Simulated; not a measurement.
Species: Ca4+. Configuration: [Ne] 3s1 3p4 4f1 (not the ground configuration). All-electron calculation, non-relativistic Kohn-Sham, LDA (Slater exchange, Perdew-Wang correlation), spin-polarised, spherical densities, point nucleus; open shells are filled with parallel spins first. Program: a radial shooting solver on a logarithmic mesh with Libxc functionals.

Normalised radial functions P(r) = r R(r), r in bohr:

| r | 2p down | 4f up |
|---|---|---|
| 0.008237 | 0.0156 | 0.0000 |
| 0.01073 | 0.0259 | 0.0000 |
| 0.01397 | 0.0425 | 0.0000 |
| 0.01819 | 0.0691 | 0.0000 |
| 0.02368 | 0.1110 | 0.0000 |
| 0.03108 | 0.1780 | 0.0000 |
| 0.04047 | 0.2757 | 0.0000 |
| 0.0527 | 0.4163 | 0.0000 |
| 0.06862 | 0.6084 | 0.0000 |
| 0.08936 | 0.8528 | 0.0001 |
| 0.1164 | 1.1348 | 0.0003 |
| 0.1515 | 1.4147 | 0.0008 |
| 0.1973 | 1.6264 | 0.0019 |
| 0.2569 | 1.6915 | 0.0044 |
| 0.3372 | 1.5473 | 0.0102 |
| 0.4391 | 1.2142 | 0.0223 |
| 0.5717 | 0.7857 | 0.0462 |
| 0.7444 | 0.3988 | 0.0903 |
| 0.9694 | 0.1492 | 0.1641 |
| 1.262 | 0.0379 | 0.2727 |
| 1.644 | 0.0059 | 0.4070 |
| 2.14 | 0.0005 | 0.5345 |
| 2.787 | 0.0000 | 0.5989 |
| 3.658 | 0.0000 | 0.5329 |
| 4.763 | 0.0000 | 0.3442 |
| 6.202 | 0.0000 | 0.1448 |
| 8.076 | 0.0000 | 0.0351 |
| 10.52 | 0.0000 | 0.0042 |

2p down: eigenvalue -406.20 eV, 0 radial nodes, <r> = 0.327 bohr, 90 % of the charge inside 0.539 bohr. 4f up: eigenvalue -19.818 eV, 0 radial nodes, <r> = 3.21 bohr, 90 % of the charge inside 4.75 bohr.

The calculation behind this needed 0.17 s (wall time) on one thread (processor not recorded).
